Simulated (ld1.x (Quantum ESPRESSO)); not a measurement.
Building the PAW potential for bromine (Br) (PBEsol, fully relativistic).

Input for ld1.x (Quantum ESPRESSO) 7.5:

```
&input
   title='Br', zed=35., rel=2, dft='PBESOL', iswitch=3,
   config='[Ar] 3d10 4s2 4p4.5', rel_dist='average',
   nld=5, rlderiv=1.65, eminld=-15.0, emaxld=5.0, deld=0.04
 /
 &inputp
   pseudotype=3, lpaw=.true., tm=.true., lloc=-1, rcloc=0.70,
   nlcc=.true., new_core_ps=.true., rcore=0.40,
   which_augfun='PSQ', rmatch_augfun_nc=.true.,
   file_pseudopw='Br.UPF', file_wfcaegen='ae.wfc', file_wfcncgen='nc.wfc', file_beta='beta', file_chi='chi', file_wfcusgen='us.wfc'
 /
6
4S  1  0   2.00   0.00  1.30  1.50  0.0
4S  1  0   0.00   3.40  1.30  1.50  0.0
3P  2  1   6.00   0.00  0.75  1.00  0.0
4P  3  1   4.50   0.00  0.75  1.00  0.0
3D  3  2  10.00   0.00  0.55  0.65  0.0
3D  3  2   0.00  -4.05  0.55  0.65  0.0
 &test
   configts(1)='3p6 3d10 4s2 4p4.5'
 /
```

Command:

```bash
ld1.x < Br.in > Br.out
```

Output (shortened: banner, matrices, multipoles, cross overlaps and the repeated all-electron block are left out):

```
[... start of the log left out ...]
     Speed at rcutus      1.191 a.u.,  v/c =  0.008693,  (v/c)^2 =  0.00007556

     Wfc 3P LC norm =  0.99928545 SC norm =  0.00071454 missing  0.00000002
     Speed at rcutus      1.135 a.u.,  v/c =  0.008284,  (v/c)^2 = -0.00006862

     Wfc 3P LC norm =  0.99930570 SC norm =  0.00069426 missing  0.00000004
     Speed at rcutus      1.123 a.u.,  v/c =  0.008196,  (v/c)^2 = -0.00006717

     Wfc 4P LC norm =  0.99991951 SC norm =  0.00007994 missing  0.00000054
     Speed at rcutus      1.254 a.u.,  v/c =  0.009147,  (v/c)^2 =  0.00008367

     Wfc 4P LC norm =  0.99992253 SC norm =  0.00006490 missing  0.00001257
     Speed at rcutus      1.181 a.u.,  v/c =  0.008618,  (v/c)^2 =  0.00007426

     Wfc 3D LC norm =  0.99942643 SC norm =  0.00057352 missing  0.00000005
     Speed at rcutus      4.306 a.u.,  v/c =  0.031423,  (v/c)^2 =  0.00098743

     Wfc 3D LC norm =  0.99943224 SC norm =  0.00056735 missing  0.00000041
     Speed at rcutus      4.327 a.u.,  v/c =  0.031574,  (v/c)^2 =  0.00099690
      Wfc-us  4S rcutus= 1.484  Estimated cut-off energy=    20.57 Ry
      Wfc-us  4S rcutus= 1.484  Estimated cut-off energy=    31.81 Ry
      Wfc-us  3P rcutus= 0.995  Estimated cut-off energy=    86.84 Ry
      Wfc-us  3P rcutus= 0.995  Estimated cut-off energy=    86.57 Ry
      Wfc-us  4P rcutus= 0.995  Estimated cut-off energy=   164.89 Ry
      Wfc-us  4P rcutus= 0.995  Estimated cut-off energy=   164.15 Ry
      Wfc-us  3D rcutus= 0.650  Estimated cut-off energy=   271.05 Ry
      Wfc-us  3D rcutus= 0.650  Estimated cut-off energy=   270.90 Ry
      Wfc-us  3D rcutus= 0.650  Estimated cut-off energy=   276.26 Ry
      l=   2 integral=    0.000002605 r(ikk)     0.746135499

 %%%%%%%%%%%%%%%%%%%%%%%%%%%%%%%%%%%%%%%%%%%%%%%%%%%%%%%%%%%%%%%%%%%%%%%%%%%%%%
     Error in routine compute_chi (1):
     chi too large beyond r_c
 %%%%%%%%%%%%%%%%%%%%%%%%%%%%%%%%%%%%%%%%%%%%%%%%%%%%%%%%%%%%%%%%%%%%%%%%%%%%%%

     stopping ...
```

The run stopped because the function χ = (ε − T − V_loc)φ does not vanish beyond the cutoff radius.

The run took about 0.17 s on one core of a shared server CPU.
